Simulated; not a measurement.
Reactions of `CSCF`.

Isolated molecules relaxed with PBE0-D4/def2-TZVP; ΔE leaves out vibrations. CCSD(T)/CBS is the MP2 limit (def2-TZVPP, def2-QZVPP) plus CCSD(T) − MP2 in def2-TZVPP, frozen cores. This one scheme is used for every species. DFT in def2-TZVPP. def2 core potentials past Kr. For I, Sn outer-core shells are correlated without core-valence functions, which leaves a few kJ/mol of doubt a bond. Each species was taken in one conformer, which may not be the lowest.

```json
{"reaction": "`CSCF` + `[SH][SnH3]` → `FC[S][SnH3]` + CH₃SH", "B2PLYP (kcal/mol)": "3.5", "PBE0-D4 (kcal/mol)": "3.5", "CCSD(T)/CBS(def2) (kcal/mol)": "3.1"}
{"reaction": "`CSCF` + `[OH][AlH][OH]` → `[OH][AlH][O]CF` + CH₃SH", "B2PLYP (kcal/mol)": "1.7", "PBE0-D4 (kcal/mol)": "2.2", "CCSD(T)/CBS(def2) (kcal/mol)": "3.0"}
{"reaction": "`CSCF` + NH₃ → `CSCN` + H–F", "B2PLYP (kcal/mol)": "-1.9", "PBE0-D4 (kcal/mol)": "-3.4", "CCSD(T)/CBS(def2) (kcal/mol)": "-4.2"}
{"reaction": "`CSCF` + `OC(Cl)I` → `COC(Cl)I` + `FCS`", "B2PLYP (kcal/mol)": "11.0", "PBE0-D4 (kcal/mol)": "12.3", "CCSD(T)/CBS(def2) (kcal/mol)": "11.3"}
{"reaction": "`CSCF` + H₂ → `CSC` + H–F", "B2PLYP (kcal/mol)": "-23.2", "PBE0-D4 (kcal/mol)": "-23.4", "CCSD(T)/CBS(def2) (kcal/mol)": "-25.0"}
```

Largest T1 diagnostic: 0.013, for `FC[S][SnH3]`.

Wall-clock times of runs on species here (2 to 11 atoms): PBE0-D4/def2-TZVPP single point (14 runs), 0.05 to 4 s each; PBE0-D4/def2-TZVP vibrational analysis (13 runs), 0.15 s to 3.2 min each. They ran on 2 to 4 threads of various AMD EPYC, Arm Neoverse and Intel Xeon processors (where recorded). Some hosts were shared with other jobs. The program was a development build.
